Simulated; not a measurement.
Reactions of CH$_{5}$NOSi, SMILES `N=C[SiH2]O`.

Gas-phase electronic energies from the program, PBE0-D4/def2-TZVP geometries. CBS: MP2 limit from def2 TZ/QZ plus the TZ coupled-cluster correction, frozen cores. This one scheme is used for every species. DFT in def2-TZVPP. For Br outer-core shells are correlated without core-valence functions, which leaves a few kJ/mol of doubt a bond. Scalar relativity is left out up to krypton. Each species was taken in one conformer, which may not be the lowest.

| reaction | r2SCAN-D4 (eV) | CCSD/CBS(def2) (eV) |
| --- | --- | --- |
| `N=C[SiH2]O` + CH₄ → `C[SiH2]C=N` + H₂O | 1.12 | 1.08 |
| `N=C[SiH2]O` + `O[SiH](Cl)Cl` → `O[SiH2]O[SiH](Cl)Cl` + `C=N` | -1.29 | -1.37 |
| `N=C[SiH2]O` + CH₃OH → `COC=N` + `O[SiH3]` | -0.23 | -0.07 |
| `N=C[SiH2]O` + `FBS` → `O[SiH2]SBF` + `C=N` | -0.66 | -0.66 |
| `N=C[SiH2]O` + `OCO` → `OCO[SiH2]O` + `C=N` | -1.12 | -1.16 |
| `N=C[SiH2]O` + HBr → `N=CBr` + `O[SiH3]` | 0.35 | 0.45 |
| `N=C[SiH2]O` + `C=C` → `C=C[SiH2]C=N` + H₂O | 1.05 | 1.02 |
| `N=C[SiH2]O` + `N#CN` → `N#CN[SiH2]O` + `C=N` | -0.70 | -0.76 |
| `N=C[SiH2]O` + `N[SiH](O)F` → `O[SiH2]N[SiH](O)F` + `C=N` | -0.73 | -0.78 |

Q: Give the CCSD(T)/CBS values in the same order. (Estimate.)

A: The calculation gave: 1.07, -1.34, -0.08, -0.67, -1.14, 0.44, 1.00, -0.75, -0.77 eV.

Largest T1 diagnostic: 0.014, for `FBS`.

Wall-clock times of runs on species here (2 to 12 atoms): PBE0-D4/def2-TZVPP single point (22 runs), 0.2 to 14 s each on 2 to 4 threads, plus one NVIDIA H100 GPU for 2 of the runs; PBE0-D4/def2-TZVP vibrational analysis (15 runs), 0.8 s to 3 min each on 2 to 4 threads. They ran on various AMD EPYC, Arm Neoverse and Intel Xeon processors (where recorded). Some hosts and some GPUs were shared with other jobs. The program was a development build.
